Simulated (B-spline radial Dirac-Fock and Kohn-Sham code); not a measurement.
## Characteristic X-ray lines: Pu⁴⁺

System: plutonium as Pu⁴⁺, [Rn] 5f3 7p1 (not the ground configuration).

Level of theory: relaxed Dirac-Fock hole states (ΔSCF) with Breit and QED corrections and a finite nucleus; a radial B-spline solver. A line energy is the difference of two single-hole energies; the list is a selection of electric-dipole transitions between resolved j subshells. Correlation and solid-state effects are left out.

```tsv
line	energy (eV)	wavelength (Å)
Kβ2' (K-N3)	120648.8	0.10276
Kβ2'' (K-N2)	120387.1	0.10299
Kβ1 (K-M3)	117205.2	0.10578
Kβ3 (K-M2)	116221.4	0.10668
Kα1 (K-L3)	103723.9	0.11953
Kα2 (K-L2)	99513.8	0.12459
Lγ4 (L1-O3)	22890.7	0.54164
Lγ6 (L2-O4)	22151.6	0.55971
Lγ3 (L1-N3)	21982.1	0.56402
Lγ2 (L1-N2)	21720.4	0.57082
Lγ1 (L2-N4)	21412.6	0.57902
Lγ5 (L2-N1)	20698.9	0.59899
```

Values without a named source are computed, but for edge energies of neutral atoms, which are taken from tables.
